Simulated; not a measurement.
A set of 12 reactions (substitution), with CCSD(T)/CBS values in kJ/mol:

```json
{"reaction": "`BCCBO` + `C/N=C/O` → `BCO/C=N/C` + `CBO`", "ΔE": "26.4"}
{"reaction": "`[CH3][Ge]([CH3])([F])[Cl]` + `N=C(F)Cl` → `C/N=C(/F)Cl` + `[CH3][GeH]([F])[Cl]`", "ΔE": "70.0"}
{"reaction": "`BC(=C)CI` + H₂Te → `[TeH]CI` + `BC=C`", "ΔE": "14.4"}
{"reaction": "`C[CH2][Al]([SiH3])[Cl]` + `BN[SiH2]Cl` → `BN(CC)[SiH2]Cl` + `[SiH3][AlH][Cl]`", "ΔE": "57.3"}
{"reaction": "`CN([SiH3])[SiH2]Cl` + `[OH][Zn][SH]` → `C[S][Zn][OH]` + `[SiH3]N[SiH2]Cl`", "ΔE": "-13.1"}
{"reaction": "`O[SiH](O)C[SiH2]F` + HCl → `O[SiH](O)CCl` + `F[SiH3]`", "ΔE": "98.9"}
{"reaction": "`C[CH2][GeH]([F])[Cl]` + `CO[SiH](O)F` → `CO[SiH](F)OC` + `[CH3][GeH]([F])[Cl]`", "ΔE": "50.0"}
{"reaction": "`NC/C(O)=C\\F` + `C=N` → `C=N/C(O)=C/F` + CH₃NH₂", "ΔE": "21.9"}
{"reaction": "`N[SiH2]C[SiH](N)Cl` + HCl → `N[SiH](Cl)CCl` + `N[SiH3]`", "ΔE": "98.7"}
{"reaction": "`CB(O)S` + `[OH][Ge]([OH])([F])[Cl]` → `C[O][Ge]([OH])([F])[Cl]` + `OBS`", "ΔE": "103.2"}
{"reaction": "`Cc1ccno1` + `O[SiH2]B(O)F` → `CO[SiH2]B(O)F` + `c1cnoc1`", "ΔE": "70.2"}
{"reaction": "`CC[O][InH][CH3]` + `C[Si](N)(O)Cl` → `CO[Si](C)(N)Cl` + `C[O][InH][CH3]`", "ΔE": "71.2"}
```

Isolated molecules relaxed with PBE0-D4/def2-TZVP; ΔE leaves out vibrations. CCSD(T)/CBS is the MP2 limit (def2-TZVPP, def2-QZVPP) plus CCSD(T) − MP2 in def2-TZVPP, frozen cores. This one scheme is used for every species. Double bonds are as drawn, so ΔE can hold a change between cis and trans. DFT in def2-TZVPP. def2 core potentials past Kr. For Ge, I, In, Te outer-core shells are correlated without core-valence functions, which leaves a few kJ/mol of doubt a bond. Scalar relativity is left out up to krypton. One conformer a species, not always the lowest.

(1) Give the mean, mean absolute and largest difference (level minus CCSD(T)/CBS, kJ/mol) for: r2SCAN-D4, PBE0-D4, ωB97X-V, ωB97M-V, B2PLYP, PBE, r2SCAN, PBE0, HF/def2-TZVPP, MP2/def2-TZVPP, SCS-MP2/def2-TZVPP, CCSD/def2-TZVPP, CCSD(T)/def2-TZVPP, SCS-MP2/def2-QZVPP. (An estimate is asked.)

The largest T1 diagnostic in the set is 0.016, for `[OH][Zn][SH]` (customary mark 0.02).

CCSD(T)/CBS is a level of theory with its own doubt, and the functionals carry their triple-zeta basis error, so these figures describe this set and don't rank the functionals.

## Answers

(1) The program gave:
| level | mean | mean absolute | largest |
| --- | --- | --- | --- |
| r2SCAN-D4 | -1.2 | 4.1 | -10.4 |
| PBE0-D4 | -0.4 | 2.8 | 7.6 |
| ωB97X-V | -3.1 | 4.4 | -7.7 |
| ωB97M-V | -0.4 | 2.5 | 5.7 |
| B2PLYP | -4.0 | 4.8 | -9.1 |
| PBE | -4.2 | 5.6 | -11.5 |
| r2SCAN | -1.7 | 4.2 | -10.8 |
| PBE0 | -1.8 | 3.8 | -6.7 |
| HF/def2-TZVPP | -8.1 | 9.1 | -21.9 |
| MP2/def2-TZVPP | 2.5 | 2.5 | 5.1 |
| SCS-MP2/def2-TZVPP | -1.8 | 2.4 | -4.2 |
| CCSD/def2-TZVPP | 0.0 | 2.7 | 7.2 |
| CCSD(T)/def2-TZVPP | 0.2 | 2.6 | 7.1 |
| SCS-MP2/def2-QZVPP | -1.9 | 1.9 | -4.9 |

Wall-clock times of runs on species here (2 to 15 atoms): PBE0-D4/def2-TZVPP single point (46 runs), 0.2 to 16 s each on 2 to 4 threads, plus one NVIDIA H100 GPU for 6 of the runs; wB97X-V/def2-TZVPP single point (46 runs), 0.6 to 18 s each on 2 to 4 threads, plus one NVIDIA H100 GPU for 6 of the runs; CCSD(T)/def2-QZVPP single point (6 runs), 0.95 to 49 s each on 2 to 4 threads, plus one NVIDIA H100 GPU for one of the runs; PBE0-D4/def2-TZVP vibrational analysis (27 runs), 1.5 s to 2.9 min each on 2 to 4 threads, plus one NVIDIA H100 GPU for one of the runs. They ran on various AMD EPYC, Arm Neoverse and Intel Xeon processors (where recorded). Some hosts and some GPUs were shared, so the times are rough. The program was a development build.
